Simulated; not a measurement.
Reactions of BCl2H3OSi (`[SiH3]OB(Cl)Cl`).

Computed with an electronic-structure code on PBE0-D4/def2-TZVP structures; ΔE is electronic, products minus reactants. CBS: MP2 limit from def2 TZ/QZ plus the TZ coupled-cluster correction, frozen cores. This one scheme is used for every species. def2 core potentials past Kr. For Br, I, Se outer-core shells are correlated without core-valence functions, which leaves a few kJ/mol of doubt a bond. Scalar relativity is left out up to krypton. Each species was taken in one conformer, which may not be the lowest.

```
                                                                                            reaction  CCSD/CBS(def2) (kJ/mol)  CCSD(T)/CBS(def2) (kJ/mol)
                                                       `[SiH3]OB(Cl)Cl` + NH₃ → `NB(Cl)Cl` + silanol                       10                          11
`[SiH3]OB(Cl)Cl` + `[OH][Al]([O][SiH3])[O][SiH3]` → `[SiH3][O][Al]([O][SiH3])[O][SiH3]` + `OB(Cl)Cl`                      -21                         -19
                                                            `[SiH3]OB(Cl)Cl` → `OB(Cl)Cl` + `[SiH2]`                      322                         324
                           `[SiH3]OB(Cl)Cl` + `O[SiH](F)[SeH]` → `F[SiH]([SeH])O[SiH3]` + `OB(Cl)Cl`                      -13                         -13
                                                          `[SiH3]OB(Cl)Cl` + H₂ → `[SiH3]OBCl` + HCl                       51                          56
                                 `[SiH3]OB(Cl)Cl` + `CO[SiH](O)F` → `CO[SiH](F)O[SiH3]` + `OB(Cl)Cl`                      -17                         -16
                                                      `[SiH3]OB(Cl)Cl` + NH₃ → `NB(Cl)O[SiH3]` + HCl                      -27                         -25
                                           `[SiH3]OB(Cl)Cl` + `OB(S)S` → `[SiH3]OB(S)S` + `OB(Cl)Cl`                       -1                          -1
                                                        `[SiH3]OB(Cl)Cl` + HI → `ClB(Cl)I` + silanol                       84                          80
                                                      `[SiH3]OB(Cl)Cl` + HBr → `ClB(Cl)Br` + silanol                       70                          67
```

Largest T1 diagnostic: 0.014, for `[SiH2]`.

Wall-clock times of runs on species here (2 to 16 atoms): PBE0-D4/def2-TZVP relaxation (22 runs), 0.15 s to 2.9 min each on 2 to 8 threads, plus one NVIDIA H100 GPU for 3 of the runs; PBE0-D4/def2-TZVP vibrational analysis (19 runs), 0.15 s to 3.8 min each on 2 to 8 threads, plus one NVIDIA H100 GPU for one of the runs. They ran on various AMD EPYC, Arm Neoverse and Intel Xeon processors (where recorded). Some hosts and some GPUs were shared, and the program was a development build.
